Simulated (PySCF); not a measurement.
The vertical singlet excitations below were computed for one of the candidates. Computed, not measured: TDDFT CAM-B3LYP/def2-SVPD, vertical, gas phase, core orbitals frozen in the response (PySCF 2.14.0, density-fitted response routines). Geometries: PBE0-D3(BJ)/def2-SVP, one conformer each. Relativistic effects are left out although some hold elements past zinc.

```csv
state,E (eV),f,"main configurations (H = HOMO, L = LUMO)"
S1,4.75,0.0001,"H→L+1 (76%), H→L+5 (10%)"
S2,5.48,0.106,H→L (94%)
S3,5.67,0.0013,"H-2→L (81%), H-2→L+4 (8%)"
S4,5.78,0.024,"H→L+2 (78%), H→L+5 (12%)"
S5,5.97,0.0001,"H→L+3 (75%), H→L+5 (10%)"
S6,6.37,0.118,"H→L+4 (81%), H-1→L (12%)"
```

Orbital energies (eV): HOMO-3 -10.62, HOMO-2 -9.66, HOMO-1 -9.36, HOMO -7.46, LUMO 0.63, LUMO+1 0.72, LUMO+2 1.05.

Question: Which structure fits?
A. `C=C(OC(C)=O)[Se]C`
B. `C1C[C@H]2CCC[C@@H](C1)C2`
C. `B1(B(O)O)OCCO1`

Answer: A. Its S1, at 4.75 eV, is the lowest among the candidates; the nearest of the others has S1 at 6.85 eV. S1 is HOMO→LUMO+1 (76%), HOMO→LUMO+5 (10%). Löwdin shares by element: HOMO selenium 54%, carbon 39% or more; LUMO carbon 50% or more, oxygen 22% or more (atoms not listed hold the other 29%). At the same level the other candidates give, for their lowest levels:
- `C1C[C@H]2CCC[C@@H](C1)C2`: 7.80 eV (f 0.000); 7.84 eV (f 0.001); 8.11 eV (f 0.008); 8.42 eV (f 0.007); 8.46 eV (f 0.014); T1 7.58 eV; HOMO -9.25, LUMO 1.29 eV
- `OB(O)B1OCCO1`: 6.85 eV (f 0.020); 7.03 eV (f 0.028); 7.32 eV (f 0.000); 8.05 eV (f 0.063); 8.12 eV (f 0.025); T1 5.54 eV; HOMO -9.62, LUMO 0.60 eV

Shape of the structure used: `[CH2:1]=[C:2]([O:3][C:4]([CH3:5])=[O:6])[Se:7][CH3:8]`: C1–C2–O3–C4 2°, C2–O3–C4–C5 180°, C1–C2–Se7–C8 -1°.
Triplets come from the Tamm–Dancoff approximation.

Run times: 3 timed runs behind this (TDDFT CAM-B3LYP/def2-SVPD; inputs of 14 to 25 atoms) took 81 s to 8.5 min of wall time each, on one thread of Arm Neoverse V1 or Arm Neoverse V2 (where recorded). Some hosts were shared, so the times are rough.
